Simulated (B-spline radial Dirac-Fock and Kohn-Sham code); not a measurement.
## X-ray form factors of bohrium in several charge states

These are calculated numbers from a radial atomic solver; the model is relativistic Hartree-Fock (Dirac-Fock) wave functions, averaged over the configuration.

Configurations: Bh³³⁺ [Xe] 4f14 5d6; Bh³⁸⁺ [Xe] 4f14 5d1; Bh⁶²⁺ [Kr] 4d9. The first column is f₀ of Bh³³⁺, the others are differences from it.

| s (Å⁻¹) | Bh³³⁺ | Δ Bh³⁸⁺ | Δ Bh⁶²⁺ |
| --- | --- | --- | --- |
| 0 | 74.000 | -5.000 | -29.000 |
| 0.05 | 73.860 | -4.963 | -28.888 |
| 0.1 | 73.442 | -4.853 | -28.555 |
| 0.15 | 72.756 | -4.673 | -28.008 |
| 0.2 | 71.816 | -4.431 | -27.263 |
| 0.25 | 70.642 | -4.134 | -26.337 |
| 0.3 | 69.257 | -3.793 | -25.253 |
| 0.35 | 67.688 | -3.418 | -24.036 |
| 0.4 | 65.965 | -3.020 | -22.713 |
| 0.45 | 64.118 | -2.612 | -21.312 |
| 0.5 | 62.178 | -2.205 | -19.862 |
| 0.6 | 58.136 | -1.433 | -16.920 |
| 0.7 | 54.055 | -0.772 | -14.079 |
| 0.8 | 50.105 | -0.262 | -11.484 |
| 0.9 | 46.403 | +0.084 | -9.227 |
| 1 | 43.015 | +0.275 | -7.344 |
| 1.1 | 39.960 | +0.339 | -5.829 |
| 1.2 | 37.226 | +0.310 | -4.646 |
| 1.4 | 32.580 | +0.114 | -3.047 |
| 1.6 | 28.766 | -0.090 | -2.086 |
